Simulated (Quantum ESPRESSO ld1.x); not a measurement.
Question: No4+, configuration [Rn] 5f12 (the NIST ground configuration). Calculated with ld1.x of Quantum ESPRESSO 7.5: Dirac Kohn-Sham, revPBE, spin-unpolarised, spherical densities, point nucleus; open shells fill j = l - 1/2 first.

Spin-orbit splittings of the eigenvalues, e(l+1/2) - e(l-1/2), with zeta = 2 splitting/(2l+1) and mean radii in bohr:

| shell | occ. | splitting (eV) | zeta (eV) | <r> j=l-1/2 | <r> j=l+1/2 |
|---|---|---|---|---|---|
| 2p | 6 | 6499 | 4333 | 0.03802 | 0.04974 |
| 3p | 6 | 1538 | 1025 | 0.1168 | 0.1377 |
| 3d | 10 | 289.9 | 116.0 | 0.1180 | 0.1240 |
| 4p | 6 | 421.3 | 280.8 | 0.2665 | 0.3060 |
| 4d | 10 | 73.68 | 29.47 | 0.2991 | 0.3103 |
| 4f | 14 | 20.71 | 5.918 | 0.2921 | 0.2974 |
| 5p | 6 | ? | ? | 0.5607 | 0.6429 |
| 5d | 10 | 16.34 | 6.535 | 0.6983 | 0.7257 |
| 5f | 12 | 2.583 | 0.7381 | 0.9639 | 0.9903 |
| 6p | 6 | 18.90 | 12.60 | 1.294 | 1.528 |

Estimate the 5p splitting.

Answer: 111.1 eV (zeta = 74.04 eV).

Time and hardware: the calculation behind this took 1 s on one thread (processor not recorded).
